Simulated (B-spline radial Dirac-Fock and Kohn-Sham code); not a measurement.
**7s photoionisation of Hs⁺ near threshold**

System: Hs⁺ in the configuration [Rn] 5f14 6d5 7s2 (predicted ground configuration). The computed 7s threshold is 17.54 eV; without correlation, outer thresholds are uncertain by 1 to 2 eV. With an open shell the threshold is an average over the terms of the final ion.

Level of theory: the independent-particle Dirac-Slater model, thresholds from Dirac-Fock; a radial atomic solver. Interchannel coupling and autoionising resonances are not included, so magnitudes near threshold are approximate.

```
kinetic energy (eV)   σ (Mb)      β
                1.5     3.09   1.16
                2.3     2.75   1.12
                3.7     2.31   1.07
                5.7     1.78   0.98
                9.0     1.23   0.82
               14.0    0.729   0.57
               21.9    0.379   0.19
               34.2    0.173  -0.32
               53.5   0.0784  -0.64
               83.7   0.0360  -0.71
              130.9   0.0170  -0.71
              204.6  0.00876  -0.60
              319.9  0.00450  -0.20
```

The cross section shows no minimum in this range. It is largest at the lowest energy, 3.09 Mb. β ranges from -0.71 (at 104.7 eV) to 1.16.
